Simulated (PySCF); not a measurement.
C$_{2}$H$_{3}$O, charge -1, singlet, at a GFN2-xTB geometry (in this run its highest filled SCF level lies above zero, so its values depend strongly on the basis, on diffuse functions most of all); PySCF with B3LYP/cc-pVDZ.

This input is right and runs as meant.

Input for PySCF:
```python
from pyscf import gto, scf, dft

mol = gto.M(
    atom='''
C     0.127583    0.839095   -0.405871
O     0.013057   -0.004490    0.836683
C     0.012670   -0.632532   -0.405193
H    -0.935522    1.248997   -0.582296
H    -0.913411   -1.197667   -0.639897
H     0.902964   -1.254789   -0.604892
''',
    basis='cc-pvdz',
    charge=-1,
    spin=0,
    verbose=5,
)

mf = dft.RKS(mol)
mf.xc = 'b3lyp'
mf.kernel()
mf.analyze()
```

It converges to -153.11241 Eh.

Edit:
```diff
     basis='cc-pvdz',
-    charge=-1,
     spin=0,
```

Q: What happens when this is run?

A: The charge was left out. The program stops before any SCF cycle: `RuntimeError: Electron number 23 and spin 0 are not consistent`.

Edit:
```diff
 mf = dft.RKS(mol)
-mf.xc = 'b3lyp'
+mf0 = mf
+mf = mf0.density_fit(auxbasis='def2-universal-jkfit')
+mf0.xc = 'b3lyp'
 mf.kernel()
```

Q: Predict the outcome of the edited job.

A: xc was set on the first object after density_fit() had made a second one. The run ends without an error, but with the wrong result: -151.84277 Eh against -153.11241 Eh for the correct input (796.7 kcal/mol). Signs: functional in use LDA,VWN in place of b3lyp.

Edit:
```diff
     basis='cc-pvdz',
-    charge=-1,
+    charge=0,
     spin=0,
```

Q: Predict the outcome of the edited job.

A: The charge was typed as 0. The program stops before any SCF cycle: `RuntimeError: Electron number 23 and spin 0 are not consistent`.

Edit:
```diff
 mf = dft.RKS(mol)
-mf.xc = 'b3lyp'
+mf.func = 'b3lyp'
 mf.kernel()
```

Q: Predict the outcome of the edited job.

A: The functional was set on a name that is no attribute, so the default LDA ran. The run ends without an error, but with the wrong result: -151.84270 Eh against -153.11241 Eh for the correct input (796.8 kcal/mol). Signs: functional in use LDA,VWN in place of b3lyp.
